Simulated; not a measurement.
Reaction (redistribution): `CO[SiH2]CCl` + `O[SiH](O)O[Si](O)(F)F` → `CO[SiH2]O[SiH](O)O` + `O[Si](F)(F)CCl`

Calculated with an electronic-structure code (gas phase, PBE0-D4/def2-TZVP geometries, no zero-point term in ΔE). CBS: MP2 limit from def2 TZ/QZ plus the TZ coupled-cluster correction, frozen cores. Functionals use def2-TZVPP. B3LYP here is the variant with VWN-RPA as its local correlation; programs differ in this. One conformer a species, not always the lowest.

```csv
level,ΔE (kJ/mol)
PBE0-D4,6.4
r2SCAN,5.0
B3LYP,4.5
CCSD(T)/def2-TZVPP,6.3
```

Question: What does CCSD(T)/CBS give? (Estimate.)

Answer: the program gave: +6.2 kJ/mol. The listed levels differ from it by 0.2, -1.2, -1.7, 0.1 kJ/mol.

Largest T1 diagnostic among the species: 0.012.

In def2-TZVPP, CCSD(T) changes the Hartree–Fock value by −4.0 kJ/mol (the triples alone add −0.9 kJ/mol) and MP2 changes it by −4.5 kJ/mol.

CCSD(T)/CBS has its own doubt, a few kJ/mol and more with outer-core shells, so smaller differences from it don't rank the levels.

Wall times of runs on species here: PBE0-D4/def2-TZVP vibrational analysis (2 runs), 2.5 to 2.7 min each. They ran on 4 threads of Arm Neoverse V1 or Arm Neoverse V2. Shared hosts; development build.
